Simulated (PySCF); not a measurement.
PySCF input file for Si(Cl)2 anion (Cl2Si), SMILES Cl[Si]Cl (connectivity only; charge and spin as stated), charge -1, multiplicity 2, r2SCAN/def2-TZVPD. The structure is a stationary point at PBE0-D3(BJ)/def2-SVPD. The multiplicity is an assumed one; other spin states were not compared. The isomer is the one that the SMILES or the coordinates give; other isomers of the formula were not compared.

```python
import numpy as np
from pyscf import gto, scf, dft, lo
from pyscf.data import radii
from pyscf.prop.polarizability import uks as pol

mol = gto.M(
    atom='''
    Si    0.00000000    0.00000000    1.04495918
    Cl    0.00000000   -1.70296424   -0.43027731
    Cl    0.00000000    1.70296424   -0.43027731
    ''',
    basis='def2-TZVPD',
    charge=-1,
    spin=1,
    max_memory=1600,
    verbose=4,
)
mf = dft.UKS(mol, xc='r2scan').density_fit(auxbasis='def2-universal-jkfit')
mf.grids.level = 4
mf.conv_tol = 1e-10
mf.max_cycle = 100
mf.kernel()
fine, coarse = mf.grids, dft.Grids(mol).set(level=1).build(with_non0tab=True)
for _ in range(3):  # follow internal instabilities
    mf.grids = coarse
    mo, _, stable, _ = mf.stability(return_status=True, nroots=4)
    mf.grids = fine
    if stable:
        break
    mf.kernel(mf.make_rdm1(mo, mf.mo_occ))
mf.analyze()

# [left out here: the lines that compute and print the populations, bond orders and multipoles]
```

Output:

```
[...]

 ** Mulliken spin pop alpha/beta on meta-lowdin orthogonal AOs **
 ** Mulliken Spin Density (per AO)  **
spin_pop of  0 Si 1s       -0.00000
spin_pop of  0 Si 2s        0.00001
spin_pop of  0 Si 3s        0.03669
spin_pop of  0 Si 4s        0.00067
spin_pop of  0 Si 5s       -0.00024
spin_pop of  0 Si 6s       -0.00011
spin_pop of  0 Si 2px       0.00000
spin_pop of  0 Si 2py      -0.00000
spin_pop of  0 Si 2pz      -0.00000
spin_pop of  0 Si 3px       0.90047
spin_pop of  0 Si 3py       0.00354
spin_pop of  0 Si 3pz      -0.04270
spin_pop of  0 Si 4px       0.00837
spin_pop of  0 Si 4py      -0.00008
spin_pop of  0 Si 4pz      -0.00044
spin_pop of  0 Si 5px       0.00013
spin_pop of  0 Si 5py      -0.00001
spin_pop of  0 Si 5pz       0.00003
spin_pop of  0 Si 6px       0.00006
spin_pop of  0 Si 6py       0.00000
spin_pop of  0 Si 6pz      -0.00000
spin_pop of  0 Si 3dxy      0.00074
spin_pop of  0 Si 3dyz      0.00013
spin_pop of  0 Si 3dz^2     0.00020
spin_pop of  0 Si 3dxz      0.00167
spin_pop of  0 Si 3dx2-y2    0.00388
spin_pop of  0 Si 4dxy     -0.00001
spin_pop of  0 Si 4dyz      0.00002
spin_pop of  0 Si 4dz^2    -0.00019
spin_pop of  0 Si 4dxz      0.00309
spin_pop of  0 Si 4dx2-y2   -0.00004
spin_pop of  0 Si 5dxy     -0.00001
spin_pop of  0 Si 5dyz     -0.00000
spin_pop of  0 Si 5dz^2    -0.00016
spin_pop of  0 Si 5dxz      0.00215
spin_pop of  0 Si 5dx2-y2    0.00008
spin_pop of  0 Si 4f-3     -0.00021
spin_pop of  0 Si 4f-2     -0.00006
spin_pop of  0 Si 4f-1     -0.00001
spin_pop of  0 Si 4f+0      0.00001
spin_pop of  0 Si 4f+1     -0.00008
spin_pop of  0 Si 4f+2     -0.00024
spin_pop of  0 Si 4f+3     -0.00017
spin_pop of  1 Cl 1s       -0.00000
spin_pop of  1 Cl 2s       -0.00000
spin_pop of  1 Cl 3s        0.00143
spin_pop of  1 Cl 4s       -0.00002
spin_pop of  1 Cl 5s        0.00024
spin_pop of  1 Cl 6s        0.00019
spin_pop of  1 Cl 2px       0.00000
spin_pop of  1 Cl 2py      -0.00000
spin_pop of  1 Cl 2pz       0.00000
spin_pop of  1 Cl 3px       0.03760
spin_pop of  1 Cl 3py      -0.00258
spin_pop of  1 Cl 3pz       0.00050
spin_pop of  1 Cl 4px       0.00022
spin_pop of  1 Cl 4py      -0.00000
spin_pop of  1 Cl 4pz      -0.00005
spin_pop of  1 Cl 5px       0.00037
spin_pop of  1 Cl 5py       0.00009
spin_pop of  1 Cl 5pz       0.00007
spin_pop of  1 Cl 6px       0.00052
spin_pop of  1 Cl 6py       0.00004
spin_pop of  1 Cl 6pz       0.00001
spin_pop of  1 Cl 7px       0.00020
spin_pop of  1 Cl 7py       0.00001
spin_pop of  1 Cl 7pz      -0.00000
spin_pop of  1 Cl 3dxy      0.00116
spin_pop of  1 Cl 3dyz     -0.00033
spin_pop of  1 Cl 3dz^2    -0.00011
spin_pop of  1 Cl 3dxz      0.00125
spin_pop of  1 Cl 3dx2-y2   -0.00002
spin_pop of  1 Cl 4dxy      0.00001
spin_pop of  1 Cl 4dyz      0.00001
spin_pop of  1 Cl 4dz^2     0.00001
spin_pop of  1 Cl 4dxz      0.00013
spin_pop of  1 Cl 4dx2-y2    0.00002
spin_pop of  1 Cl 5dxy      0.00006
spin_pop of  1 Cl 5dyz      0.00010
spin_pop of  1 Cl 5dz^2    -0.00001
spin_pop of  1 Cl 5dxz      0.00030
spin_pop of  1 Cl 5dx2-y2   -0.00000
spin_pop of  1 Cl 4f-3     -0.00001
spin_pop of  1 Cl 4f-2      0.00001
spin_pop of  1 Cl 4f-1      0.00000
spin_pop of  1 Cl 4f+0     -0.00000
spin_pop of  1 Cl 4f+1     -0.00000
spin_pop of  1 Cl 4f+2     -0.00000
spin_pop of  1 Cl 4f+3     -0.00000
spin_pop of  2 Cl 1s       -0.00000
spin_pop of  2 Cl 2s       -0.00000
spin_pop of  2 Cl 3s        0.00143
spin_pop of  2 Cl 4s       -0.00002
spin_pop of  2 Cl 5s        0.00024
spin_pop of  2 Cl 6s        0.00019
spin_pop of  2 Cl 2px       0.00000
spin_pop of  2 Cl 2py      -0.00000
spin_pop of  2 Cl 2pz       0.00000
spin_pop of  2 Cl 3px       0.03760
spin_pop of  2 Cl 3py      -0.00258
spin_pop of  2 Cl 3pz       0.00050
spin_pop of  2 Cl 4px       0.00022
spin_pop of  2 Cl 4py      -0.00000
spin_pop of  2 Cl 4pz      -0.00005
spin_pop of  2 Cl 5px       0.00037
spin_pop of  2 Cl 5py       0.00009
spin_pop of  2 Cl 5pz       0.00007
spin_pop of  2 Cl 6px       0.00052
spin_pop of  2 Cl 6py       0.00004
spin_pop of  2 Cl 6pz       0.00001
spin_pop of  2 Cl 7px       0.00020
spin_pop of  2 Cl 7py       0.00001
spin_pop of  2 Cl 7pz      -0.00000
spin_pop of  2 Cl 3dxy      0.00116
spin_pop of  2 Cl 3dyz     -0.00033
spin_pop of  2 Cl 3dz^2    -0.00011
spin_pop of  2 Cl 3dxz      0.00125
spin_pop of  2 Cl 3dx2-y2   -0.00002
spin_pop of  2 Cl 4dxy      0.00001
spin_pop of  2 Cl 4dyz      0.00001
spin_pop of  2 Cl 4dz^2     0.00001
spin_pop of  2 Cl 4dxz      0.00013
spin_pop of  2 Cl 4dx2-y2    0.00002
spin_pop of  2 Cl 5dxy      0.00006
spin_pop of  2 Cl 5dyz      0.00010
spin_pop of  2 Cl 5dz^2    -0.00001
spin_pop of  2 Cl 5dxz      0.00030
spin_pop of  2 Cl 5dx2-y2   -0.00000
spin_pop of  2 Cl 4f-3     -0.00001
spin_pop of  2 Cl 4f-2      0.00001
spin_pop of  2 Cl 4f-1      0.00000
spin_pop of  2 Cl 4f+0     -0.00000
spin_pop of  2 Cl 4f+1     -0.00000
spin_pop of  2 Cl 4f+2     -0.00000
spin_pop of  2 Cl 4f+3     -0.00000
 ** Mulliken Spin Density (per atom)  **
spin density of  0 Si =      0.91717
spin density of  1 Cl =      0.04142
spin density of  2 Cl =      0.04142
 ** Mulliken pop alpha/beta on meta-lowdin orthogonal AOs **
 ** Mulliken pop       alpha | beta **
pop of  0 Si 1s        0.99999 | 0.99999
pop of  0 Si 2s        0.99989 | 0.99988
pop of  0 Si 3s        0.91980 | 0.88311
pop of  0 Si 4s        0.00915 | 0.00848
pop of  0 Si 5s        0.00021 | 0.00045
pop of  0 Si 6s        0.00005 | 0.00016
pop of  0 Si 2px       0.99995 | 0.99995
pop of  0 Si 2py       0.99994 | 0.99994
pop of  0 Si 2pz       0.99994 | 0.99994
pop of  0 Si 3px       0.97915 | 0.07868
pop of  0 Si 3py       0.22104 | 0.21750
pop of  0 Si 3pz       0.33293 | 0.37563
pop of  0 Si 4px       0.00843 | 0.00006
pop of  0 Si 4py       0.00360 | 0.00368
pop of  0 Si 4pz       0.00139 | 0.00183
pop of  0 Si 5px       0.00014 | 0.00001
pop of  0 Si 5py       0.00004 | 0.00004
pop of  0 Si 5pz       0.00014 | 0.00011
pop of  0 Si 6px       0.00006 | 0.00000
pop of  0 Si 6py       0.00001 | 0.00000
pop of  0 Si 6pz       0.00002 | 0.00002
pop of  0 Si 3dxy      0.00342 | 0.00267
pop of  0 Si 3dyz      0.00435 | 0.00422
pop of  0 Si 3dz^2     0.00409 | 0.00389
pop of  0 Si 3dxz      0.00355 | 0.00188
pop of  0 Si 3dx2-y2    0.00733 | 0.00345
pop of  0 Si 4dxy      0.00000 | 0.00001
pop of  0 Si 4dyz      0.00073 | 0.00071
pop of  0 Si 4dz^2     0.00002 | 0.00021
pop of  0 Si 4dxz      0.00310 | 0.00000
pop of  0 Si 4dx2-y2    0.00015 | 0.00020
pop of  0 Si 5dxy      0.00004 | 0.00004
pop of  0 Si 5dyz      0.00012 | 0.00012
pop of  0 Si 5dz^2     0.00007 | 0.00023
pop of  0 Si 5dxz      0.00215 | 0.00000
pop of  0 Si 5dx2-y2    0.00013 | 0.00005
pop of  0 Si 4f-3      0.00006 | 0.00028
pop of  0 Si 4f-2      0.00015 | 0.00021
pop of  0 Si 4f-1      0.00019 | 0.00020
pop of  0 Si 4f+0      0.00013 | 0.00012
pop of  0 Si 4f+1      0.00003 | 0.00011
pop of  0 Si 4f+2      0.00036 | 0.00060
pop of  0 Si 4f+3      0.00007 | 0.00024
pop of  1 Cl 1s        0.99999 | 0.99999
pop of  1 Cl 2s        0.99989 | 0.99989
pop of  1 Cl 3s        0.95240 | 0.95097
pop of  1 Cl 4s        0.00196 | 0.00198
pop of  1 Cl 5s        0.00129 | 0.00104
pop of  1 Cl 6s        0.00062 | 0.00043
pop of  1 Cl 2px       0.99997 | 0.99997
pop of  1 Cl 2py       0.99997 | 0.99997
pop of  1 Cl 2pz       0.99997 | 0.99997
pop of  1 Cl 3px       0.99366 | 0.95606
pop of  1 Cl 3py       0.87908 | 0.88166
pop of  1 Cl 3pz       0.90461 | 0.90411
pop of  1 Cl 4px       0.00125 | 0.00103
pop of  1 Cl 4py       0.00095 | 0.00095
pop of  1 Cl 4pz       0.00078 | 0.00083
pop of  1 Cl 5px       0.00039 | 0.00002
pop of  1 Cl 5py       0.00023 | 0.00015
pop of  1 Cl 5pz       0.00025 | 0.00018
pop of  1 Cl 6px       0.00057 | 0.00005
pop of  1 Cl 6py       0.00013 | 0.00009
pop of  1 Cl 6pz       0.00016 | 0.00014
pop of  1 Cl 7px       0.00021 | 0.00001
pop of  1 Cl 7py       0.00007 | 0.00005
pop of  1 Cl 7pz       0.00005 | 0.00005
pop of  1 Cl 3dxy      0.00155 | 0.00039
pop of  1 Cl 3dyz      0.00228 | 0.00260
pop of  1 Cl 3dz^2     0.00055 | 0.00066
pop of  1 Cl 3dxz      0.00159 | 0.00034
pop of  1 Cl 3dx2-y2    0.00087 | 0.00089
pop of  1 Cl 4dxy      0.00002 | 0.00001
pop of  1 Cl 4dyz      0.00012 | 0.00012
pop of  1 Cl 4dz^2     0.00009 | 0.00008
pop of  1 Cl 4dxz      0.00016 | 0.00004
pop of  1 Cl 4dx2-y2    0.00011 | 0.00009
pop of  1 Cl 5dxy      0.00011 | 0.00005
pop of  1 Cl 5dyz      0.00018 | 0.00007
pop of  1 Cl 5dz^2     0.00009 | 0.00010
pop of  1 Cl 5dxz      0.00033 | 0.00003
pop of  1 Cl 5dx2-y2    0.00007 | 0.00007
pop of  1 Cl 4f-3      0.00004 | 0.00005
pop of  1 Cl 4f-2      0.00005 | 0.00004
pop of  1 Cl 4f-1      0.00011 | 0.00011
pop of  1 Cl 4f+0      0.00004 | 0.00004
pop of  1 Cl 4f+1      0.00001 | 0.00001
pop of  1 Cl 4f+2      0.00013 | 0.00014
pop of  1 Cl 4f+3      0.00002 | 0.00003
pop of  2 Cl 1s        0.99999 | 0.99999
pop of  2 Cl 2s        0.99989 | 0.99989
pop of  2 Cl 3s        0.95240 | 0.95097
pop of  2 Cl 4s        0.00196 | 0.00198
pop of  2 Cl 5s        0.00129 | 0.00104
pop of  2 Cl 6s        0.00062 | 0.00043
pop of  2 Cl 2px       0.99997 | 0.99997
pop of  2 Cl 2py       0.99997 | 0.99997
pop of  2 Cl 2pz       0.99997 | 0.99997
pop of  2 Cl 3px       0.99366 | 0.95606
pop of  2 Cl 3py       0.87908 | 0.88166
pop of  2 Cl 3pz       0.90461 | 0.90411
pop of  2 Cl 4px       0.00125 | 0.00103
pop of  2 Cl 4py       0.00095 | 0.00095
pop of  2 Cl 4pz       0.00078 | 0.00083
pop of  2 Cl 5px       0.00039 | 0.00002
pop of  2 Cl 5py       0.00023 | 0.00015
pop of  2 Cl 5pz       0.00025 | 0.00018
pop of  2 Cl 6px       0.00057 | 0.00005
pop of  2 Cl 6py       0.00013 | 0.00009
pop of  2 Cl 6pz       0.00016 | 0.00014
pop of  2 Cl 7px       0.00021 | 0.00001
pop of  2 Cl 7py       0.00007 | 0.00005
pop of  2 Cl 7pz       0.00005 | 0.00005
pop of  2 Cl 3dxy      0.00155 | 0.00039
pop of  2 Cl 3dyz      0.00228 | 0.00260
pop of  2 Cl 3dz^2     0.00055 | 0.00066
pop of  2 Cl 3dxz      0.00159 | 0.00034
pop of  2 Cl 3dx2-y2    0.00087 | 0.00089
pop of  2 Cl 4dxy      0.00002 | 0.00001
pop of  2 Cl 4dyz      0.00012 | 0.00012
pop of  2 Cl 4dz^2     0.00009 | 0.00008
pop of  2 Cl 4dxz      0.00016 | 0.00004
pop of  2 Cl 4dx2-y2    0.00011 | 0.00009
pop of  2 Cl 5dxy      0.00011 | 0.00005
pop of  2 Cl 5dyz      0.00018 | 0.00007
pop of  2 Cl 5dz^2     0.00009 | 0.00010
pop of  2 Cl 5dxz      0.00033 | 0.00003
pop of  2 Cl 5dx2-y2    0.00007 | 0.00007
pop of  2 Cl 4f-3      0.00004 | 0.00005
pop of  2 Cl 4f-2      0.00005 | 0.00004
pop of  2 Cl 4f-1      0.00011 | 0.00011
pop of  2 Cl 4f+0      0.00004 | 0.00004
pop of  2 Cl 4f+1      0.00001 | 0.00001
pop of  2 Cl 4f+2      0.00013 | 0.00014
pop of  2 Cl 4f+3      0.00002 | 0.00003
In total            25.00000 | 24.00000
 [note: PySCF takes these on meta-Lowdin orbitals]
 ** Mulliken atomic charges   ( Nelec_alpha | Nelec_beta ) **
charge of  0Si =     -0.09504  (     7.50610      6.58893 )
charge of  1Cl =     -0.45248  (     8.74695      8.70553 )
charge of  2Cl =     -0.45248  (     8.74695      8.70553 )

WARN: System has nonzero charge -1; the dipole moment is origin-dependent.
Location of origin: [0. 0. 0.]

Dipole moment(X, Y, Z, Debye): -0.00000, -0.00000, -0.77403
Mulliken charges [-0.1851 -0.4075 -0.4075] spin [0.9407 0.0296 0.0296]
lowdin charges [-0.3604 -0.3198 -0.3198] spin [0.7476 0.1262 0.1262]
meta_lowdin charges [-0.095  -0.4525 -0.4525] spin [0.9172 0.0414 0.0414]
bond order Si1-Cl2: Mayer 0.831, Wiberg (Lowdin) 2.159
bond order Si1-Cl3: Mayer 0.831, Wiberg (Lowdin) 2.159
bond order Cl2-Cl3: Mayer 0.006, Wiberg (Lowdin) 0.355
dipole / D [-0.    -0.    -0.774] traceless quadrupole (Buckingham) / D A [[ 6.3806  0.      0.    ]
 [ 0.     -7.873  -0.    ]
 [ 0.     -0.      1.4925]]
ESP charges [-0.3998 -0.3001 -0.3001]
Isotropic polarizability 87.8000099161
Polarizability anisotropy 15.8308018205
```

The calculation finished and met its thresholds.

Cost: about 2.1 core-minutes (a rough figure).
